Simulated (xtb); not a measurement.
NP, charge +1, doublet, at a GFN2-xTB geometry of the parent state, the neutral triplet (a state made from the parent by changing its charge; the spin is typed, not shown lowest).

Input for xtb:
```
$ xtb mol.xyz --gfn 0 --chrg 1 --uhf 1 --json

# file mol.xyz
2

N     -0.00000000    -0.00000000    -1.04207804
P      0.00000000     0.00000000     0.48630309
```

**Question.** What does this run give for the total energy, partial charges in atom order?

**Answer.** 
- total energy: -3.2621 Eh
- partial charges in atom order: N1 0.58, P2 0.42 (from GFN0-xTB's charge-equilibration model; the larger positive charge on N is a miss of the model, as N is more electronegative than P)
